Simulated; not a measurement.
The numbers below are computed, except where a source is named.
W XLIX, 26 electrons, occupied as [Ar] 3d8. Code: a radial shooting solver on a logarithmic mesh with Libxc functionals. Model: Dirac Kohn-Sham, PBE, spin-unpolarised, spherical densities, point nucleus; open shells are shared between the two j in proportion to 2j + 1.

Normalised radial functions P(r) = r R(r) (large component), r in bohr:

r,2p1/2,3s1/2,3p3/2
0.001624,0.1111,0.4569,0.0146
0.002015,0.1422,0.5296,0.0218
0.002501,0.1834,0.6085,0.0324
0.003129,0.2406,0.6944,0.0488
0.003883,0.3145,0.7771,0.0719
0.004819,0.4129,0.8531,0.1052
0.005981,0.5437,0.9130,0.1526
0.007483,0.7231,0.9440,0.2219
0.009287,0.9487,0.9262,0.3141
0.01153,1.2355,0.8410,0.4371
0.01431,1.5896,0.6679,0.5953
0.0179,2.0257,0.3782,0.7967
0.02221,2.4958,-0.0094,1.0179
0.02757,2.9764,-0.4788,1.2416
0.03421,3.4036,-0.9662,1.4230
0.0428,3.6965,-1.3718,1.4924
0.05312,3.7375,-1.5141,1.3562
0.06593,3.4740,-1.2668,0.9416
0.08183,2.9097,-0.5652,0.2239
0.1016,2.1434,0.4932,-0.7161
0.1271,1.3210,1.6547,-1.6982
0.1577,0.6792,2.4229,-2.3481
0.1957,0.2747,2.5457,-2.4667
0.2429,0.0827,2.0409,-2.0395
0.3039,0.0162,1.2139,-1.2848
0.3771,0.0021,0.5371,-0.6150
0.4681,0.0002,0.1649,-0.2092
0.5809,0.0000,0.0325,-0.0469

2p1/2: eigenvalue -14098.9 eV, 0 radial nodes, <r> = 0.0634 bohr, 90 % of the charge inside 0.105 bohr. 3s1/2: eigenvalue -5195.9 eV, 2 radial nodes at r = 0.0221, 0.0924 bohr, <r> = 0.195 bohr, 90 % of the charge inside 0.285 bohr. 3p3/2: eigenvalue -4662.8 eV, 1 radial node at r = 0.0864 bohr, <r> = 0.197 bohr, 90 % of the charge inside 0.294 bohr.

Time and hardware: the calculation behind this took 0.08 s (wall time) on one thread (processor not recorded).
